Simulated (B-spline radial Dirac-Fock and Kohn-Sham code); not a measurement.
Magnetic form factor of the 3d shell of Cf⁷³⁺

System: californium as Cf⁷³⁺ in the configuration [Ar] 3d7.

The computed values come from an atomic code on a B-spline grid: relativistic Hartree-Fock (Dirac-Fock) wave functions, averaged over the configuration. ⟨j_K⟩ is the integral of the 3d radial density with the spherical Bessel function j_K(4πsr), s = sin θ/λ.

| s (Å⁻¹) | ⟨j0⟩ | ⟨j2⟩ | ⟨j4⟩ |
| --- | --- | --- | --- |
| 0 | 1.0000 | 0.0000 | 0.0000 |
| 0.06 | 0.9995 | 0.0002 | 0.0000 |
| 0.07 | 0.9994 | 0.0002 | 0.0000 |
| 0.09 | 0.9990 | 0.0004 | 0.0000 |
| 0.11 | 0.9985 | 0.0006 | 0.0000 |
| 0.13 | 0.9979 | 0.0008 | 0.0000 |
| 0.17 | 0.9964 | 0.0015 | 0.0000 |
| 0.21 | 0.9945 | 0.0022 | 0.0000 |
| 0.26 | 0.9915 | 0.0034 | 0.0000 |
| 0.32 | 0.9872 | 0.0051 | 0.0000 |
| 0.4 | 0.9801 | 0.0079 | 0.0000 |
| 0.49 | 0.9703 | 0.0118 | 0.0001 |
| 0.61 | 0.9543 | 0.0181 | 0.0001 |
| 0.76 | 0.9299 | 0.0276 | 0.0003 |
| 0.95 | 0.8927 | 0.0419 | 0.0008 |
| 1.18 | 0.8394 | 0.0618 | 0.0017 |
| 1.47 | 0.7621 | 0.0897 | 0.0039 |

Radial moments of the shell: ⟨r²⟩ = 0.01707, ⟨r⁴⟩ = 0.0004895, ⟨r⁶⟩ = 2.120e-05 in powers of bohr.
